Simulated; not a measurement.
Results of a calculation; reference values are marked as such.
Q: Spin polarisation of the 6p3 shell in the astatine ion At2+. Start: [Hg] 6p(up 1.5, down 1.5); electrons of 6p are moved from spin down to spin up, other shells keep equal spins. Code: a radial shooting solver on a logarithmic mesh with Libxc functionals. Model: scalar-relativistic Kohn-Sham, r2SCAN, spin-polarised, spherical densities, finite nucleus; meta-GGA in the generalised Kohn-Sham scheme; Fermi nuclear charge, rms radius of each element as measured or else 0.836 A^(1/3) + 0.57 fm. Estimate the energy gained and the exchange splitting at a moment of 3 Bohr magnetons.

A: At moment 3 the spin-polarisation energy is -2.606 eV and the 6p exchange splitting 3.715 eV, that is 1.238 eV per Bohr magneton; E = -I m^2/4 would give I = 1.158 eV.

Timing: of two timed runs behind this, the shorter took 0.19 s of wall time and the longer 0.2 s, on one thread (processor not recorded).
